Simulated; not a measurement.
The numbers below are computed, except where a source is named.
Lr, 103 electrons, occupied as [Rn] 5f13.5 7s2 7p1.5 (fractional occupations, a model configuration).

Code: a radial shooting solver on a logarithmic mesh with Libxc functionals. Model: Dirac Kohn-Sham, PBE, spin-unpolarised, spherical densities, finite nucleus; open shells are shared between the two j in proportion to 2j + 1; Fermi nuclear charge, rms radius 5.95 fm (estimated from 0.836 A^(1/3) + 0.57 fm).

Energy parts (hartree):
part                        energy
total                  -37726.2141
kinetic                 49650.7403
electron-nucleus      -100588.0283
Hartree                 13805.1347
exchange-correlation     -594.0608

Orbitals (lengths in bohr, moments of r in powers of bohr; r(90%) holds 90 % of the orbital's charge):
1s1/2: occ. 2; eigenvalue (hartree) -5632.127; <r^4> 1.047e-07; r(90%) 0.0215; small-component weight 1.67e-01
2s1/2: occ. 2; eigenvalue (hartree) -1100.466; <r^4> 0.00001332; r(90%) 0.0753; small-component weight 4.03e-02
2p1/2: occ. 2; eigenvalue (hartree) -1067.481; <r^4> 7.271e-06; r(90%) 0.0643; small-component weight 4.06e-02
2p3/2: occ. 4; eigenvalue (hartree) -816.4828; <r^4> 0.00001720; r(90%) 0.0801; small-component weight 3.25e-02
3s1/2: occ. 2; eigenvalue (hartree) -287.5594; <r^4> 0.0004737; r(90%) 0.183; small-component weight 1.40e-02
3p1/2: occ. 2; eigenvalue (hartree) -271.9608; <r^4> 0.0003909; r(90%) 0.175; small-component weight 1.41e-02
3p3/2: occ. 4; eigenvalue (hartree) -212.4497; <r^4> 0.0007288; r(90%) 0.204; small-component weight 1.16e-02
3d3/2: occ. 4; eigenvalue (hartree) -187.9566; <r^4> 0.0004475; r(90%) 0.181; small-component weight 1.15e-02
3d5/2: occ. 6; eigenvalue (hartree) -176.8027; <r^4> 0.0005293; r(90%) 0.189; small-component weight 1.10e-02
4s1/2: occ. 2; eigenvalue (hartree) -78.03283; <r^4> 0.009119; r(90%) 0.381; small-component weight 5.32e-03
4p1/2: occ. 2; eigenvalue (hartree) -70.65798; <r^4> 0.008986; r(90%) 0.380; small-component weight 5.23e-03
4p3/2: occ. 4; eigenvalue (hartree) -54.28994; <r^4> 0.01552; r(90%) 0.435; small-component weight 4.30e-03
4d3/2: occ. 4; eigenvalue (hartree) -42.69396; <r^4> 0.01527; r(90%) 0.435; small-component weight 4.08e-03
4d5/2: occ. 6; eigenvalue (hartree) -39.84187; <r^4> 0.01757; r(90%) 0.451; small-component weight 3.87e-03
4f5/2: occ. 6; eigenvalue (hartree) -24.56372; <r^4> 0.01574; r(90%) 0.440; small-component weight 3.53e-03
4f7/2: occ. 8; eigenvalue (hartree) -23.75759; <r^4> 0.01682; r(90%) 0.447; small-component weight 3.44e-03
5s1/2: occ. 2; eigenvalue (hartree) -18.43416; <r^4> 0.1442; r(90%) 0.755; small-component weight 1.89e-03
5p1/2: occ. 2; eigenvalue (hartree) -15.31890; <r^4> 0.1639; r(90%) 0.781; small-component weight 1.79e-03
5p3/2: occ. 4; eigenvalue (hartree) -10.97042; <r^4> 0.2873; r(90%) 0.898; small-component weight 1.42e-03
5d3/2: occ. 4; eigenvalue (hartree) -6.41772; <r^4> 0.4276; r(90%) 0.995; small-component weight 1.19e-03
5d5/2: occ. 6; eigenvalue (hartree) -5.78036; <r^4> 0.5025; r(90%) 1.04; small-component weight 1.12e-03
5f5/2: occ. 5.78571; eigenvalue (hartree) -0.71908; <r^4> 2.527; r(90%) 1.51; small-component weight 6.50e-04
5f7/2: occ. 7.71429; eigenvalue (hartree) -0.61932; <r^4> 2.978; r(90%) 1.57; small-component weight 6.16e-04
6s1/2: occ. 2; eigenvalue (hartree) -2.80485; <r^4> 3.363; r(90%) 1.66; small-component weight 4.68e-04
6p1/2: occ. 2; eigenvalue (hartree) -1.84447; <r^4> 5.217; r(90%) 1.86; small-component weight 3.82e-04
6p3/2: occ. 4; eigenvalue (hartree) -1.14608; <r^4> 11.48; r(90%) 2.26; small-component weight 2.58e-04
7s1/2: occ. 2; eigenvalue (hartree) -0.27723; <r^4> 206.9; r(90%) 4.68; small-component weight 5.82e-05
7p1/2: occ. 0.5; eigenvalue (hartree) -0.12439; <r^4> 616.8; r(90%) 6.14; small-component weight 3.33e-05
7p3/2: occ. 1; eigenvalue (hartree) -0.07608; <r^4> 1483; r(90%) 7.66; small-component weight 2.17e-05

The highest occupied level is 7p3/2 at -2.070 eV. The electron density at the nucleus is 1.574e+07 e/bohr^3.

Cost: the run behind this took 0.22 s on one thread (processor not recorded).
